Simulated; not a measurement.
Relaxation of CH$_{6}$BClFN (11 atoms, charge 0, multiplicity 1), to a largest force component of 0.03 eV/Å in at most 50 steps.

Level of theory: RHF/cc-pVDZ.

```xyz
11
Properties=species:S:1:pos:R:3:forces:R:3
B 0.029 -0.659 -0.118 -0.77 -2.04 1.28
F -0.454 0.993 1.741 -0.22 -0.01 0.34
H 1.150 -0.275 -0.087 0.03 0.02 -0.01
Cl -1.091 -0.057 -1.367 0.00 0.01 -0.01
N -0.453 -1.702 0.795 0.86 1.80 -1.50
H -1.343 -2.116 0.604 -0.03 -0.01 -0.01
C 0.400 -2.455 1.696 -0.05 0.03 0.02
H 0.623 -3.454 1.313 0.00 -0.01 -0.01
H 1.342 -1.926 1.832 0.00 0.00 -0.01
H -0.067 -2.566 2.678 0.02 -0.02 -0.01
H -0.855 0.201 1.942 0.15 0.22 -0.10
```

Task: Where does it end, and by what steps?

Result: The forces met the threshold. The force dipped under the threshold on the way, but the program's further checks kept it going. After 23 steps the energy has fallen by 0.257 eV; F2 moved furthest, 1.20 Å.

```
step  energy less start (eV)  largest force component (eV/Å)  accepted
   0                  0.0000                           2.039       yes
   1                 -0.1273                           1.544       yes
   2                 -0.1296                           2.397       yes
   3                 -0.1933                           1.439       yes
   4                 -0.2250                           0.136       yes
   5                 -0.2125                           1.328        no
   6                 -0.2309                           0.166       yes
   7                 -0.2364                           0.404       yes
   8                 -0.2427                           0.196       yes
   9                 -0.2455                           0.052       yes
  10                 -0.2467                           0.050       yes
  11                 -0.2246                           1.485        no
  12                 -0.2498                           0.043       yes
  13                 -0.2491                           0.578        no
  14                 -0.2522                           0.106       yes
  15                 -0.2534                           0.101       yes
  16                 -0.2545                           0.196       yes
  17                 -0.2549                           0.224       yes
  18                 -0.2553                           0.094       yes
  19                 -0.2566                           0.108       yes
  20                 -0.2570                           0.039       yes
  21                 -0.2572                           0.012       yes
  22                 -0.2573                           0.032       yes
  23                 -0.2573                           0.011       yes
```

```xyz
11
Properties=species:S:1:pos:R:3
B 0.152 -0.859 -0.405
F -0.911 0.519 2.750
H 1.319 -0.642 -0.503
Cl -0.945 -0.243 -1.676
N -0.382 -1.547 0.680
H -1.355 -1.789 0.658
C 0.391 -2.252 1.694
H 0.354 -3.332 1.538
H 1.430 -1.932 1.641
H 0.014 -2.028 2.691
H -0.786 0.089 1.962
```

Time of the run: 55 s on 2 threads of Arm Neoverse V1 (shared host), peak memory 0.21 GiB.
